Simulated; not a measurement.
Cm V, configuration [Rn] 5f6 (the NIST ground configuration). All-electron calculation, Dirac Kohn-Sham, PBE, spin-unpolarised, spherical densities, finite nucleus; open shells fill j = l - 1/2 first; Fermi nuclear charge, rms radius 5.8153 fm. Program: a radial shooting solver on a logarithmic mesh with Libxc functionals.

Unscreened Slater integrals over Kohn-Sham orbitals (eV). Large and small components are both included. Empty in this configuration: 5f7/2.

| integral | value |
|---|---|
| F0(5f5/2,5f5/2) | 21.651 |
| F2(5f5/2,5f5/2) | 10.836 |
| F4(5f5/2,5f5/2) | 7.0940 |
| F0(5f5/2,6p3/2) | 16.756 |
| F2(5f5/2,6p3/2) | 7.2793 |
| G2(5f5/2,6p3/2) | 4.4484 |
| G4(5f5/2,6p3/2) | 3.3592 |
| F0(5f5/2,6p1/2) | 18.440 |
| G2(5f5/2,6p1/2) | 6.1942 |
| F0(5f5/2,6s1/2) | 19.595 |
| G3(5f5/2,6s1/2) | 6.0890 |
| F0(5f5/2,5f7/2) | 21.408 |
| F2(5f5/2,5f7/2) | 10.708 |
| F4(5f5/2,5f7/2) | 7.0056 |
| G2(5f5/2,5f7/2) | 10.693 |
| G4(5f5/2,5f7/2) | 6.9978 |
| G6(5f5/2,5f7/2) | 5.1417 |
| F0(6p3/2,6p3/2) | 14.697 |
| F2(6p3/2,6p3/2) | 8.0968 |
| F0(6p3/2,6p1/2) | 15.597 |
| G2(6p3/2,6p1/2) | 8.0088 |
| F0(6p3/2,6s1/2) | 16.145 |
| G1(6p3/2,6s1/2) | 9.5404 |
| F0(6p3/2,5f7/2) | 16.658 |
| F2(6p3/2,5f7/2) | 7.3437 |
| G2(6p3/2,5f7/2) | 4.6251 |
| G4(6p3/2,5f7/2) | 3.4710 |
| F0(6p1/2,6p1/2) | 16.784 |
| F0(6p1/2,6s1/2) | 17.531 |
| G1(6p1/2,6s1/2) | 12.115 |
| F0(6p1/2,5f7/2) | 18.307 |
| G4(6p1/2,5f7/2) | 4.6345 |
| F0(6s1/2,6s1/2) | 18.423 |
| F0(6s1/2,5f7/2) | 19.432 |
| G3(6s1/2,5f7/2) | 6.1896 |
| F0(5f7/2,5f7/2) | 21.174 |
| F2(5f7/2,5f7/2) | 10.590 |
| F4(5f7/2,5f7/2) | 6.9263 |
| F6(5f7/2,5f7/2) | 5.0879 |

Timing: the run behind this took 0.19 s (wall time) on one thread (processor not recorded).
